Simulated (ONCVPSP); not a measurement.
**Pu (Z = 94): one change to an ONCV potential, before and after**

Pu (Z = 94), optimised norm-conserving Vanderbilt (ONCV), made with ONCVPSP 4.0.1 (PBE, fully relativistic). Core [Xe] 4f14 5d10, reference 5f5.5 6s2 6p6 6d0.5 7s2. Waves: 6s+7s: rc 2.35 bohr, ncon 4, nbas 7, qcut 4.1 1/bohr, 3 projectors, debl 0.7 Ha; 6p: rc 2.90 bohr, ncon 4, nbas 7, qcut 5.8 1/bohr, 1 projector; 6d: rc 2.80 bohr, ncon 4, nbas 7, qcut 4.1 1/bohr, 2 projectors, debl 3.5 Ha; 5f: rc 1.45 bohr, ncon 5, nbas 9, qcut 13 1/bohr, 2 projectors, debl 1.3 Ha. Local part: polynomial inside 1.25 bohr (lpopt 3, dvloc0 0 Ha). Core correction: none.

Open shells are filled in proportion to 2j + 1.

Change: scalar-relativistic.

Cutoffs: the cutoffs (Ha) at which the residual kinetic energy of the hardest occupied pseudo-wave falls to 1 and 0.1 mHa per electron; they do not see the model core or the augmentation charge, which bear on the density cutoff. Errors are all-electron minus pseudo energies relative to the spin-unpolarised reference configuration.

Q: What does the change do?

A: The potential gets neither clearly harder nor softer (59 Ha and 67 Ha → 59 Ha and 67 Ha); both files keep a bound ghost (p); of the 4 tests that both files solve, the error grows in 0 and shrinks in 3 by more than 15 % and 0.3 meV (median size 59.3 → 15.8 meV).

| quantity | base | changed |
| --- | --- | --- |
| cutoff, loose | 59 Ha | 59 Ha |
| cutoff, tight | 67 Ha | 67 Ha |
| loose cutoff by channel | s 7.2 Ha, p 6.9 Ha, d 5.3 Ha, f 59 Ha | s 7.2 Ha, p 5.3 Ha, d 5.0 Ha, f 59 Ha |
| bound ghosts | p3/2 | p |
| GHOST(+) flags under 300 eV | s at 61.2 eV, d5/2 at 136.2 eV, d3/2 at 155.6 eV | s at 61.9 eV |
| error for 5f6 6s2 6p6 6d0 7s2, meV [ΔE -0.54 → -0.62 eV] | +37 | +7.3 |
| error for 5f6 6s2 6p6 6d0 7s1, meV [ΔE 5.81 → 5.71 eV] | +53 | +14 |
| error for 5f6 6s2 6p6 6d0 7s0, meV [ΔE 17.54 → 17.43 eV] | +66 | +18 |
| error for 5f5 6s2 6p6 6d0 7s2, meV [ΔE 6.45 → 6.54 eV] | +67 | +71 |
| s: phases at 2.38 bohr within 0.05 rad from the reference energy up to (Ha; the scan ends near 5) | to the end of the scan | to the end of the scan |

 A true bound ghost makes a file unfit for plane-wave use even where its test errors are small: the radial tests pick states by their node count and pass the ghost by.

The phases are scanned on a grid, which can step over a narrow ghost, so a range of agreement may be shorter than given.

Cost: of two timed runs behind this, the shorter took 9.1 s of wall time and the longer 14 s, on one thread (processor not recorded).
